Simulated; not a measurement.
Values are calculated unless marked as measured or tabulated.
A nucleus of charge 89.6 with 88 electrons, 88 electrons, occupied as [Rn] 7s2. Level of theory: Dirac Kohn-Sham, LDA (Slater exchange, Perdew-Wang correlation), spin-unpolarised, spherical densities, point nucleus (a radial shooting solver on a logarithmic mesh with Libxc functionals).

Radial electron density D(r) = 4 pi r^2 rho(r):

```
   r/bohr * D(r) (the largest magnitude, 172, reaches the edge; | marks zero)
 0.001441 |         *
 0.001691 |            *
 0.001968 |              *
 0.002309 |                 *
  0.00271 |                    *
 0.003155 |                        *
 0.003703 |                            *
 0.004345 |                                *
 0.005058 |                                   *
 0.005936 |                                      *
 0.006966 |                                         *
 0.008109 |                                          *
 0.009517 |                                           *
  0.01117 |                                          *
    0.013 |                                         *
  0.01526 |                                       *
   0.0179 |                                      *
  0.02084 |                                      *
  0.02446 |                                        *
   0.0287 |                                             *
  0.03342 |                                                  *
  0.03921 |                                                     *
  0.04602 |                                                      *
  0.05357 |                                                   *
  0.06287 |                                               *
  0.07378 |                                            *
  0.08589 |                                            *
   0.1008 |                                                 *
   0.1183 |                                                    *
   0.1377 |                                                  *
   0.1616 |                                          *
   0.1896 |                                  *
   0.2207 |                               *
   0.2591 |                                  *
    0.304 |                                     *
   0.3539 |                                  *
   0.4153 |                         *
   0.4874 |                 *
   0.5674 |            *
   0.6658 |           *
   0.7814 |         *
   0.9096 |       *
    1.067 |     *
    1.253 |   *
    1.458 |  *
    1.711 | *
    2.008 | *
    2.338 |*
    2.744 |*
     3.22 *
    3.748 *
    4.399 *
    5.162 *
    6.009 *
    7.052 *
    8.275 *
    9.634 *
```

D(r) has 4 maxima, at r = 0.00929, 0.0439, 0.122, 0.304 bohr, and minima at 0.0188, 0.0774, 0.217 bohr, inside which lie 2.06, 10.96, 30.12 electrons.

The calculation behind this took 0.18 s (wall time) on one thread (processor not recorded).
